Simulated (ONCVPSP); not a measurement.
**Logarithmic derivatives: Am, ONCV**

```
Element                 : americium
Generator               : ONCVPSP 4.0.1
Type                    : optimised norm-conserving Vanderbilt (ONCV)
Functional              : PBE
Relativity              : scalar-relativistic
Frozen core             : [Xe] 4f14 5d10
Valence charge          : 17
Reference configuration : 5f6 6s2 6p6 6d1 7s2
Partial waves           : 6s+7s: rc 2.40 bohr, ncon 4, nbas 7, qcut 6.3 1/bohr, 2 projectors; 6p: rc 1.65 bohr, ncon 4, nbas 8, qcut 6 1/bohr, 1 projector; 6d: rc 3.50 bohr, ncon 4, nbas 9, qcut 4 1/bohr, 1 projector; 5f: rc 1.80 bohr, ncon 4, nbas 9, qcut 11.4 1/bohr, 3 projectors, debl 3.3 Ha
Local potential         : polynomial inside 1.45 bohr (lpopt 5, dvloc0 3 Ha)
Core correction         : Teter function fitted to the true core (icmod 2), fcfact 0.65
```

The phase is arctan(r·R′/R) of the radial function R(r), unwrapped; energies in Ha, scanned from -3 to 5 Ha. A pole is an energy at which the radial function vanishes at the test radius. The pseudo phase is shifted by a multiple of π to meet the all-electron one at the reference energy, and phase errors are pseudo minus all-electron; the curves can meet again beyond the range given. Levels narrower than the energy grid can be missing from the lists of poles.

For each channel, where are the poles, and over which energies does the pseudopotential scatter like the atom?

```csv
channel,radius (bohr),reference energy (Ha),"poles, all-electron","poles, pseudo",unbroken range about the reference energy with phases within 0.05 rad,phase error 1 Ha above the reference energy (rad)
s,2.44,-0.16,"-1.86, 2.71","-1.86, 1.72, 2.77",below 1.7,-0.002
p,1.67,-0.93,1.89,"1.23, 3.96",below 1.2,-0.010
d,3.56,-0.08,"0.15, 2.06","0.15, 1.83, 3.45",below 0.7,-0.136
f,1.83,-0.22,0.24,0.24,the whole range,+0.000
```

Note: no bound ghost flagged; GHOST(+) flagged for s at 47.0 eV.

Phases in the p channel:

```
E (Ha)  all-electron  pseudo
 -2.98         0.956   0.935
 -2.76         0.869   0.845
 -2.54         0.753   0.726
 -2.32         0.593   0.563
 -2.10         0.373   0.343
 -1.88         0.087   0.060
 -1.66        -0.238  -0.256
 -1.44        -0.543  -0.551
 -1.22        -0.786  -0.788
 -1.00        -0.965  -0.965
 -0.78        -1.096  -1.096
 -0.56        -1.192  -1.194
 -0.34        -1.266  -1.270
 -0.12        -1.323  -1.331
  0.10        -1.370  -1.380
  0.32        -1.408  -1.423
  0.54        -1.440  -1.461
  0.76        -1.468  -1.496
  0.98        -1.492  -1.530
  1.20        -1.514  -1.565
  1.42        -1.534  -1.606
  1.64        -1.552  -1.660
  1.86        -1.568  -1.750
  2.08        -1.584  -1.977
  2.30        -1.600  -3.207
  2.52        -1.615  -4.292
  2.74        -1.629  -4.496
  2.96        -1.644  -4.577
  3.18        -1.659  -4.624
  3.40        -1.675  -4.656
  3.62        -1.691  -4.681
  3.84        -1.708  -4.702
  4.06        -1.727  -4.720
  4.28        -1.748  -4.737
  4.50        -1.771  -4.753
  4.72        -1.798  -4.768
  4.94        -1.829  -4.784
```

The phases are scanned on a grid, which can step over a narrow ghost, so a range of agreement may be shorter than given.

Time and hardware: the ONCVPSP run behind this took 7.5 s (wall time) on one thread (processor not recorded).
